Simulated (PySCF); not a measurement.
Si(F)(Me)2(NH2) (C2H8FNSi), SMILES C[Si](C)(N)F.

The structure is a stationary point at ωB97X-D3(BJ)/def2-SVP. This is a generated structure with no PubChem entry under its InChIKey; it may be hypothetical. One conformer was computed; it need not be the lowest.

Two levels are set side by side: TDA-PBE/def2-SVPD (PySCF) and TDA-ωB97X/def2-SVPD (PySCF). Vertical, same geometry. The lowest singlet is HOMO→LUMO 99 % with PBE and HOMO→LUMO 71 %, HOMO→LUMO+1 24 % with the other functional; states are paired by order. Differences are taken from unrounded values.

| quantity | TDA-ωB97X | TDA-PBE | TDA-PBE minus TDA-ωB97X |
|---|---|---|---|
| lowest singlet excitation (eV) | 7.34 | 6.06 | -1.29 |
| lowest triplet excitation (TDA) (eV) | 7.07 | 5.83 | -1.24 |
| first bright state (f over 0.05) (eV) | 7.34 | 8.01 | 0.66 |
| its oscillator strength | 0.06 | 0.07 | 0.01 |

A lower first singlet is the usual sign of a functional without exact exchange. Differences between two approximate levels are no errors against the true value.

Rough cost on one machine, each run with all the roots and properties that it gave: TDA-ωB97X against TDA-PBE about 5 times.
